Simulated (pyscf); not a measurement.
# Ring closure: `[CH2][CH2][CH2][CH]=[CH2]` [doublet] → `[CH]1[CH2][CH2][CH2][CH2]1` [doublet]

Gas phase, doublet surface, charge 0. Bonds broken: none. Bonds formed: C1–C5. Optimised with ωB97X-D3(BJ)/def2-SVP in PySCF.

Transition state (Å):

```xyz
14

C      1.0657     0.2368     0.1616
C      0.0888    -0.5643     0.6971
C     -1.1355    -0.7334    -0.1540
C     -1.6850     0.7180    -0.3008
C     -0.5396     1.6794    -0.5228
H      1.8600     0.6596     0.7866
H      1.2889     0.1898    -0.9090
H      0.0101    -0.6954     1.7826
H     -0.8647    -1.1253    -1.1506
H     -1.8896    -1.4101     0.2759
H     -2.4236     0.7722    -1.1195
H     -2.2173     0.9841     0.6270
H     -0.4369     2.5429     0.1418
H     -0.2085     1.8577    -1.5523
```

One imaginary mode, 624i cm⁻¹; descent along it reached the two sides named.

```tsv
bond	change	reactant side (Å)	saddle	product side
C1–C5	forms	3.8	2.264	1.541
```

Electronic energies relative to a separately optimised conformer of the reactant (kcal/mol). It isn't the lowest: the conformer reached by descent from the saddle lies slightly lower at ωB97X-D3(BJ)/def2-TZVP, which would make the barrier from there slightly higher.

```json
[
 {"level": "ωB97X-D3(BJ)/def2-TZVP", "barrier": "15.6", "reaction energy": "-23.3", "reverse barrier": "38.9"},
 {"level": "PBE/def2-TZVP", "barrier": "12.2", "reaction energy": "-21.5", "reverse barrier": "33.7"},
 {"level": "r²SCAN/def2-TZVP", "barrier": "13.3", "reaction energy": "-21.7", "reverse barrier": "35.0"},
 {"level": "B3LYP-D3(BJ)/def2-TZVP", "barrier": "15.1", "reaction energy": "-18.1", "reverse barrier": "33.2"},
 {"level": "PBE0-D3(BJ)/def2-TZVP", "barrier": "13.8", "reaction energy": "-24.5", "reverse barrier": "38.3"},
 {"level": "M06-2X/def2-TZVP", "barrier": "17.4", "reaction energy": "-20.4", "reverse barrier": "37.8"},
 {"level": "ωB97M-D3(BJ)/def2-TZVP", "barrier": "16.3", "reaction energy": "-20.8", "reverse barrier": "37.1"},
 {"level": "HF/def2-TZVP", "barrier": "21.5", "reaction energy": "-15.8", "reverse barrier": "37.3"}
]
```

With ωB97M-D3(BJ)/def2-TZVP energies and thermal terms (ideal gas, 1 atm, RRHO with modes under 100 cm⁻¹ raised to 100, one conformer, R ln 2 for rigid chiral ones), in kcal/mol:

```tsv
T (K)	ΔH‡	ΔG‡	ΔH	ΔG
298	15.7	18.0	-19.4	-16.7
600	15.0	20.6	-20.4	-13.6
900	14.4	23.5	-20.7	-10.1
1200	13.8	26.7	-20.9	-6.5
```

This is the saddle that the search found; another between the same sides may lie lower.
